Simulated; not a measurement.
All-electron atom: Db14+ in [Xe] 4f14 5d10 5f11 6s1 6p1 (not the ground configuration). Calculated with a radial shooting solver on a logarithmic mesh with Libxc functionals: scalar-relativistic Kohn-Sham, PBEsol, spin-polarised, spherical densities, finite nucleus; open shells are filled with parallel spins first (spin-orbit coupling, left out, can overturn this in heavy ions); Fermi nuclear charge, rms radius 5.96 fm (estimated from 0.836 A^(1/3) + 0.57 fm).

Normalised radial functions P(r) = r R(r), r in bohr:

```
   r/bohr * 5p down, o 5d up (the largest magnitude, 1.51, reaches the edge; | marks zero, & curves that meet)
0.0008425                             &
 0.001287                             &
 0.001967                             o*
 0.003006                             o*
  0.00463                             o *
 0.007075                             o  *
  0.01081                             o    *
  0.01652                             |o      *
  0.02525                             |  o     *
  0.03889                             |    *o
  0.05942                        *    |         o
   0.0908                 *           |        o
   0.1387                           o*|
    0.212              o              |                *
   0.3266                          o  |*
    0.499  *                          |                     o
   0.7625         *                   |                      o
    1.165                         *   |      o
     1.78                             *o
    2.743                             &
```

5p down: eigenvalue -604.35 eV, 3 radial nodes at r = 0.0499, 0.142, 0.331 bohr, <r> = 0.584 bohr, 90 % of the charge inside 0.827 bohr. 5d up: eigenvalue -432.03 eV, 2 radial nodes at r = 0.131, 0.346 bohr, <r> = 0.661 bohr, 90 % of the charge inside 0.951 bohr.

Run time: the run behind this took 0.34 s of wall time on one thread (processor not recorded).
